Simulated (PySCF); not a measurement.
Hf(CH3)4 at several levels of theory

Computed with PySCF 2.14.0 (density fitting, no spin-orbit coupling) at the geometry relaxed with PBE0:

```xyz
17
Hf(CH3)4 (singlet)
Hf    0.0000    0.0000   -0.0002
C     1.2346    1.3167    1.2870
H     2.2361    1.4984    0.8528
H     0.7622    2.3057    1.4412
H     1.3903    0.8727    2.2890
C    -1.2346   -1.3167    1.2870
H    -2.2361   -1.4984    0.8528
H    -0.7622   -2.3057    1.4412
H    -1.3903   -0.8727    2.2890
C     1.3233   -1.2404   -1.2731
H     1.3223   -0.9024   -2.3264
H     2.3717   -1.2087   -0.9216
H     1.0124   -2.3024   -1.2713
C    -1.3233    1.2404   -1.2731
H    -1.3223    0.9024   -2.3264
H    -2.3717    1.2087   -0.9216
H    -1.0124    2.3024   -1.2713
```

```
level                                              basis    state  HOMO (eV)  gap (eV)  charge on Hf1 (e)  dipole about the centre of mass (D)  largest force component (eV/Å)
 PBE0     Hf def2-SVP with ECP60, C def2-SVP, H def2-SVP  singlet      -7.29      6.99               1.22                                 0.01                            0.01
 PBE0  Hf def2-TZVP with ECP60, C def2-TZVP, H def2-TZVP  singlet      -7.37      7.00               1.27                                 0.02                            0.27
```

Charges are Mulliken's, which hang on the basis. The relaxation used the grid (50, 194), these runs (75, 302) or, all-electron (x2c bases, spin-free X2C Hamiltonian), (99, 590).

**Question.** A further run in the first row's basis gives HOMO (eV) -8.67, gap (eV) 9.52, charge on Hf1 (e) 1.22, dipole about the centre of mass (D) 0.01, largest force component (eV/Å) 0.05. Which level was it?
A. wB97X
B. CAM-B3LYP

**Answer.** B. The others give HOMO -9.75 eV (wB97X).

In the first row's basis the gap widens with exact exchange: 7.0 eV for PBE0 (a fixed share); 9.5 to 11.6 eV for CAM-B3LYP, wB97X (rising or full at long range).

No frequency check is given that shows the relaxed geometry to be a minimum, and it was reached by following one of several unstable modes of a saddle point.

Timing: 4 timed runs behind this (inputs of 17 atoms) needed 32 s to 1.8 min of wall time each, on 4 threads of Intel Xeon at 2.5 GHz (Skylake/Cascade Lake). The hosts were shared with other jobs, which can slow a run.
